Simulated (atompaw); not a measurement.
# Building the PAW (atompaw) potential for aluminium (Al) (PBE, non-relativistic).

atompaw 4.2.0.5 input, output lines left out:

```
Al 13
GGA-PBE loggrid 1500 logderivrange -3 5 201
3 3 0 0 0 0
3 1 1
0 0 0
c
c
v
c
v
2
2.75 2.35 2.15 1.45
y
4.3
n
y
0.1
n
y
0.4
y
1
n
custom rrkj vanderbiltortho sinc
3 1 ultrasoft
2.75
1.65
2.75
2.75
2.75
2.55
```

All-electron outer shells of the reference configuration (PBE, non-relativistic, ld1.x):

```json
{"shell": "2p", "level (eV)": "-69.68", "outermost node (bohr)": "–", "outermost maximum (bohr)": "0.43"}
{"shell": "3s", "level (eV)": "-7.73", "outermost node (bohr)": "0.80", "outermost maximum (bohr)": "2.09"}
{"shell": "3p", "level (eV)": "-2.72", "outermost node (bohr)": "0.82", "outermost maximum (bohr)": "2.64"}
```

(1) Is a potential produced?

Answers

(1) No. atompaw 4.2.0.5 stopped with "atompaw: The overlap operator has at least one negative eigenvalue!": the overlap operator built from these waves and projectors is not positive definite.

Time and hardware: the atompaw run behind this lasted 0.23 s of wall time on one thread (processor not recorded).
